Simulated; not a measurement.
Geometry (Å), basis def2-TZVP:
```xyz
3

Be    -0.00706     0.02279    -1.41000
O      0.00389    -0.00298     0.00411
Be     0.02081    -0.02319     1.41783
```

Output of a run of the program:

```
Functional definition: B3LYP
integrals: 0.01 GiB planned
433 factors; their error is unknown
mean field: 0.13 GiB planned
mean field evaluation 1: about -2841.6947 eV, gradient 7.0e1 eV
mean field evaluation 2: about -2766.8482 eV, gradient 1.8e2 eV
mean field evaluation 4: about -2850.2205 eV, gradient 6.7e-1 eV
mean field evaluation 8: about -2850.2240 eV, gradient 6.8e-2 eV
mean field -2850.22402776 eV, -104.7438010691 hartree, gradient 6.5e-5 eV, S^2 0.000000; 0 other end points of the search recorded, 0 dependent functions left out
the calculation of the forces begins
reference -2850.22420826 eV, -104.7438077023 hartree; 8, 8 occupied and 61, 61 virtual orbitals, 433 factors
relax step   1: F+E_penalty+E_count = -2850.33836292 eV  Δ(F+E_penalty+E_count) = +0.000e0 eV  max|allowed force component| = 3.233e-1 eV/Å  Δτ_max = 0.0000 Å  (26 SCF iters, accepted)
these checks for a lower state are left out or cut short: starts, cluster_reference, orbital_swaps, neighbouring_geometries, increment
integrals: 0.01 GiB planned
433 factors; their error is unknown
mean field: 0.13 GiB planned
mean field evaluation 16: about -2850.2240 eV, gradient 3.3e-1 eV
mean field -2850.22648837 eV, -104.7438914947 hartree, gradient 2.6e-5 eV, S^2 0.000000; 0 other end points of the search recorded, 0 dependent functions left out
the calculation of the forces begins
reference -2850.22666883 eV, -104.7438981264 hartree; 8, 8 occupied and 61, 61 virtual orbitals, 433 factors
relax step   2: F+E_penalty+E_count = -2850.34079926 eV  Δ(F+E_penalty+E_count) = -2.436e-3 eV  max|allowed force component| = 1.433e-1 eV/Å  Δτ_max = 0.0053 Å  (29 SCF iters, accepted)
these checks for a lower state are left out or cut short: starts, cluster_reference, orbital_swaps, neighbouring_geometries, increment
integrals: 0.01 GiB planned
433 factors; their error is unknown
mean field: 0.13 GiB planned
mean field -2850.22709976 eV, -104.7439139627 hartree, gradient 2.7e-5 eV, S^2 0.000000; 0 other end points of the search recorded, 0 dependent functions left out
the calculation of the forces begins
reference -2850.22728018 eV, -104.7439205933 hartree; 8, 8 occupied and 61, 61 virtual orbitals, 433 factors
relax step   3: F+E_penalty+E_count = -2850.34137423 eV  Δ(F+E_penalty+E_count) = -5.750e-4 eV  max|allowed force component| = 2.880e-3 eV/Å  Δτ_max = 0.0042 Å  (30 SCF iters, accepted)
these checks for a lower state are left out or cut short: starts, cluster_reference, orbital_swaps, neighbouring_geometries, increment
integrals: 0.01 GiB planned
433 factors; their error is unknown
mean field: 0.13 GiB planned
mean field evaluation 32: about -2850.2249 eV, gradient 7.1e-2 eV
mean field -2850.22709918 eV, -104.7439139414 hartree, gradient 6.5e-6 eV, S^2 0.000000; 0 other end points of the search recorded, 0 dependent functions left out
the calculation of the forces begins
reference -2850.22727960 eV, -104.7439205720 hartree; 8, 8 occupied and 61, 61 virtual orbitals, 433 factors
relax step   4: F+E_penalty+E_count = -2850.34137453 eV  Δ(F+E_penalty+E_count) = -2.944e-7 eV  max|allowed force component| = 7.246e-4 eV/Å  Δτ_max = 0.0001 Å  (20 SCF iters, accepted)
these checks for a lower state are left out or cut short: starts, cluster_reference, orbital_swaps, neighbouring_geometries, increment
integrals: 0.01 GiB planned
433 factors; their error is unknown
mean field: 0.13 GiB planned
mean field -2850.22709915 eV, -104.7439139403 hartree, gradient 2.2e-5 eV, S^2 0.000000; 0 other end points of the search recorded, 0 dependent functions left out
the calculation of the forces begins
reference -2850.22727957 eV, -104.7439205709 hartree; 8, 8 occupied and 61, 61 virtual orbitals, 433 factors
relax step   5: F+E_penalty+E_count = -2850.34137460 eV  Δ(F+E_penalty+E_count) = -7.751e-8 eV  max|allowed force component| = 7.367e-4 eV/Å  Δτ_max = 0.0001 Å  (19 SCF iters, accepted)
these checks for a lower state are left out or cut short: starts, cluster_reference, orbital_swaps, neighbouring_geometries, increment
integrals: 0.01 GiB planned
433 factors; their error is unknown
mean field: 0.13 GiB planned
[...]
reference -2850.22734045 eV, -104.7439228080 hartree; 8, 8 occupied and 61, 61 virtual orbitals, 433 factors
relax step   9: F+E_penalty+E_count = -2850.34145404 eV  Δ(F+E_penalty+E_count) = -4.985e-5 eV  max|allowed force component| = 1.203e-1 eV/Å  Δτ_max = 0.0174 Å  (29 SCF iters, accepted)
these checks for a lower state are left out or cut short: starts, cluster_reference, orbital_swaps, neighbouring_geometries, increment
integrals: 0.01 GiB planned
433 factors; their error is unknown
mean field: 0.13 GiB planned
mean field -2850.22731886 eV, -104.7439220147 hartree, gradient 1.5e-5 eV, S^2 0.000000; 0 other end points of the search recorded, 0 dependent functions left out
the calculation of the forces begins
reference -2850.22749956 eV, -104.7439286552 hartree; 8, 8 occupied and 61, 61 virtual orbitals, 433 factors
relax step  10: F+E_penalty+E_count = -2850.34161038 eV  Δ(F+E_penalty+E_count) = -1.563e-4 eV  max|allowed force component| = 1.460e-1 eV/Å  Δτ_max = 0.0134 Å  (29 SCF iters, accepted)
these checks for a lower state are left out or cut short: starts, cluster_reference, orbital_swaps, neighbouring_geometries, increment
integrals: 0.01 GiB planned
433 factors; their error is unknown
mean field: 0.13 GiB planned
mean field -2850.21587902 eV, -104.7435016083 hartree, gradient 2.5e-5 eV, S^2 0.000000; 0 other end points of the search recorded, 0 dependent functions left out
the calculation of the forces begins
reference -2850.21606120 eV, -104.7435083032 hartree; 8, 8 occupied and 61, 61 virtual orbitals, 433 factors
relax step  11: F+E_penalty+E_count = -2850.33010348 eV  Δ(F+E_penalty+E_count) = +1.151e-2 eV  max|allowed force component| = 8.497e-1 eV/Å  Δτ_max = 0.1423 Å  (33 SCF iters, rejected (line search))
these checks for a lower state are left out or cut short: starts, cluster_reference, orbital_swaps, neighbouring_geometries, increment
integrals: 0.01 GiB planned
433 factors; their error is unknown
mean field: 0.13 GiB planned
mean field evaluation 96: about -2850.2301 eV, gradient 2.5e-5 eV
mean field -2850.23014351 eV, -104.7440258187 hartree, gradient 2.5e-5 eV, S^2 0.000000; 0 other end points of the search recorded, 0 dependent functions left out
the calculation of the forces begins
reference -2850.23032495 eV, -104.7440324864 hartree; 8, 8 occupied and 61, 61 virtual orbitals, 433 factors
relax step  12: F+E_penalty+E_count = -2850.34433936 eV  Δ(F+E_penalty+E_count) = -2.729e-3 eV  max|allowed force component| = 2.344e-1 eV/Å  Δτ_max = 0.0712 Å  (34 SCF iters, accepted)
these checks for a lower state are left out or cut short: starts, cluster_reference, orbital_swaps, neighbouring_geometries, increment
integrals: 0.01 GiB planned
433 factors; their error is unknown
mean field: 0.13 GiB planned
mean field -2850.23310344 eV, -104.7441345940 hartree, gradient 2.2e-5 eV, S^2 0.000000; 0 other end points of the search recorded, 0 dependent functions left out
the calculation of the forces begins
reference -2850.23328554 eV, -104.7441412861 hartree; 8, 8 occupied and 61, 61 virtual orbitals, 433 factors
relax step  13: F+E_penalty+E_count = -2850.34691111 eV  Δ(F+E_penalty+E_count) = -2.572e-3 eV  max|allowed force component| = 5.961e-1 eV/Å  Δτ_max = 0.0973 Å  (33 SCF iters, accepted)
these checks for a lower state are left out or cut short: starts, cluster_reference, orbital_swaps, neighbouring_geometries, increment
integrals: 0.01 GiB planned
433 factors; their error is unknown
mean field: 0.13 GiB planned
mean field -2850.27756029 eV, -104.7457683533 hartree, gradient 2.1e-5 eV, S^2 0.000000; 0 other end points of the search recorded, 0 dependent functions left out
the calculation of the forces begins
reference -2850.27774311 eV, -104.7457750715 hartree; 8, 8 occupied and 61, 61 virtual orbitals, 433 factors
relax step  14: F+E_penalty+E_count = -2850.38563824 eV  Δ(F+E_penalty+E_count) = -3.873e-2 eV  max|allowed force component| = 2.638e-1 eV/Å  Δτ_max = 0.1099 Å  (33 SCF iters, accepted)
these checks for a lower state are left out or cut short: starts, cluster_reference, orbital_swaps, neighbouring_geometries, increment
integrals: 0.01 GiB planned
433 factors; their error is unknown
mean field: 0.13 GiB planned
mean field -2850.31220678 eV, -104.7470415882 hartree, gradient 2.6e-5 eV, S^2 0.000000; 0 other end points of the search recorded, 0 dependent functions left out
the calculation of the forces begins
reference -2850.31239047 eV, -104.7470483387 hartree; 8, 8 occupied and 61, 61 virtual orbitals, 433 factors
relax step  15: F+E_penalty+E_count = -2850.41096352 eV  Δ(F+E_penalty+E_count) = -2.533e-2 eV  max|allowed force component| = 4.257e-1 eV/Å  Δτ_max = 0.0713 Å  (33 SCF iters, accepted)
these checks for a lower state are left out or cut short: starts, cluster_reference, orbital_swaps, neighbouring_geometries, increment
integrals: 0.01 GiB planned
433 factors; their error is unknown
mean field: 0.13 GiB planned
mean field evaluation 128: about -2850.4131 eV, gradient 1.8e-2 eV
mean field -2850.41518922 eV, -104.7508261228 hartree, gradient 9.9e-6 eV, S^2 0.000000; 0 other end points of the search recorded, 0 dependent functions left out
the calculation of the forces begins
reference -2850.41538005 eV, -104.7508331360 hartree; 8, 8 occupied and 61, 61 virtual orbitals, 433 factors
relax step  16: F+E_penalty+E_count = -2850.48372114 eV  Δ(F+E_penalty+E_count) = -7.276e-2 eV  max|allowed force component| = 1.543e0 eV/Å  Δτ_max = 0.1952 Å  (38 SCF iters, accepted)
these checks for a lower state are left out or cut short: starts, cluster_reference, orbital_swaps, neighbouring_geometries, increment
integrals: 0.01 GiB planned
433 factors; their error is unknown
mean field: 0.13 GiB planned
mean field -2850.45181947 eV, -104.7521722598 hartree, gradient 2.5e-5 eV, S^2 0.000000; 0 other end points of the search recorded, 0 dependent functions left out
the calculation of the forces begins
reference -2850.45201846 eV, -104.7521795725 hartree; 8, 8 occupied and 61, 61 virtual orbitals, 433 factors
relax step  17: F+E_penalty+E_count = -2850.51821342 eV  Δ(F+E_penalty+E_count) = -3.449e-2 eV  max|allowed force component| = 2.040e0 eV/Å  Δτ_max = 0.1950 Å  (34 SCF iters, accepted)
these checks for a lower state are left out or cut short: starts, cluster_reference, orbital_swaps, neighbouring_geometries, increment
integrals: 0.01 GiB planned
433 factors; their error is unknown
mean field: 0.13 GiB planned
mean field -2850.59526939 eV, -104.7574439473 hartree, gradient 2.6e-5 eV, S^2 0.000000; 0 other end points of the search recorded, 0 dependent functions left out
the calculation of the forces begins
reference -2850.59546437 eV, -104.7574511127 hartree; 8, 8 occupied and 61, 61 virtual orbitals, 433 factors
relax step  18: F+E_penalty+E_count = -2850.66165943 eV  Δ(F+E_penalty+E_count) = -1.434e-1 eV  max|allowed force component| = 5.193e-1 eV/Å  Δτ_max = 0.0738 Å  (39 SCF iters, accepted)
these checks for a lower state are left out or cut short: starts, cluster_reference, orbital_swaps, neighbouring_geometries, increment
integrals: 0.01 GiB planned
433 factors; their error is unknown
mean field: 0.13 GiB planned
mean field evaluation 160: about -2850.6060 eV, gradient 2.5e-5 eV
mean field -2850.60595573 eV, -104.7578366629 hartree, gradient 2.5e-5 eV, S^2 0.000000; 0 other end points of the search recorded, 0 dependent functions left out
the calculation of the forces begins
reference -2850.60615008 eV, -104.7578438053 hartree; 8, 8 occupied and 61, 61 virtual orbitals, 433 factors
relax step  19: F+E_penalty+E_count = -2850.67235468 eV  Δ(F+E_penalty+E_count) = -1.070e-2 eV  max|allowed force component| = 3.132e-2 eV/Å  Δτ_max = 0.0142 Å  (34 SCF iters, accepted)
these checks for a lower state are left out or cut short: starts, cluster_reference, orbital_swaps, neighbouring_geometries, increment
integrals: 0.01 GiB planned
433 factors; their error is unknown
mean field: 0.13 GiB planned
mean field -2850.60565988 eV, -104.7578257906 hartree, gradient 2.6e-5 eV, S^2 0.000000; 0 other end points of the search recorded, 0 dependent functions left out
the calculation of the forces begins
reference -2850.60585450 eV, -104.7578329428 hartree; 8, 8 occupied and 61, 61 virtual orbitals, 433 factors
relax step  20: F+E_penalty+E_count = -2850.67205772 eV  Δ(F+E_penalty+E_count) = +2.970e-4 eV  max|allowed force component| = 1.034e-1 eV/Å  Δτ_max = 0.0042 Å  (33 SCF iters, rejected (line search))
these checks for a lower state are left out or cut short: starts, cluster_reference, orbital_swaps, neighbouring_geometries, increment
integrals: 0.01 GiB planned
433 factors; their error is unknown
mean field: 0.13 GiB planned
mean field -2850.60599244 eV, -104.7578380122 hartree, gradient 1.1e-5 eV, S^2 0.000000; 0 other end points of the search recorded, 0 dependent functions left out
the calculation of the forces begins
reference -2850.60618689 eV, -104.7578451581 hartree; 8, 8 occupied and 61, 61 virtual orbitals, 433 factors
relax step  21: F+E_penalty+E_count = -2850.67239161 eV  Δ(F+E_penalty+E_count) = -3.693e-5 eV  max|allowed force component| = 7.802e-4 eV/Å  Δτ_max = 0.0015 Å  (28 SCF iters, accepted)
integrals: 0.01 GiB planned
433 factors; their error is unknown
mean field: 0.13 GiB planned
mean field evaluation 192: about -2850.6060 eV, gradient 1.5e-5 eV
mean field -2850.60599244 eV, -104.7578380122 hartree, gradient 1.2e-5 eV, S^2 0.000000; 1 other end points of the search recorded, 0 dependent functions left out
the calculation of the forces begins
reference -2850.60618689 eV, -104.7578451581 hartree; 8, 8 occupied and 61, 61 virtual orbitals, 433 factors
Total energy: -2850.67258606 eV, -104.7602852825 hartree
Atom 0 at     0.243733     0.245034    -0.992873 Å, force    -0.000126    -0.000097    -0.000780 eV/Å
Atom 1 at    -0.489490    -0.460976     0.001378 Å, force     0.000236     0.000219     0.000001 eV/Å
Atom 2 at     0.263392     0.212563     1.003433 Å, force    -0.000110    -0.000122     0.000780 eV/Å
Dipole moment:     0.017632     0.016368     0.000092 e Å
```

Problem. Write an input that produces this run.

Solution. The run is a spin-restricted, closed-shell singlet, in which the nearly linear start folds into a bent triangle. This is not the ground state of BeOBe, a linear singlet diradical that a closed-shell determinant describes poorly. The input is not unique; one that fits is 
Input:
```yaml
crystal:
  periodic: [false, false, false]
  atoms:
    - {symbol: Be, position_ang: [-0.00706326, 0.02278559, -1.40999968]}
    - {symbol: O, position_ang: [0.00389070, -0.00297539, 0.00411002]}
    - {symbol: Be, position_ang: [0.02080803, -0.02318980, 1.41782676]}
basis:
  gaussian:
    orbitals: def2-TZVP
hamiltonian:
  xc: b3lyp
  dispersion: d3bj
relax: {f_tol: 0.002, max_steps: 150}
```
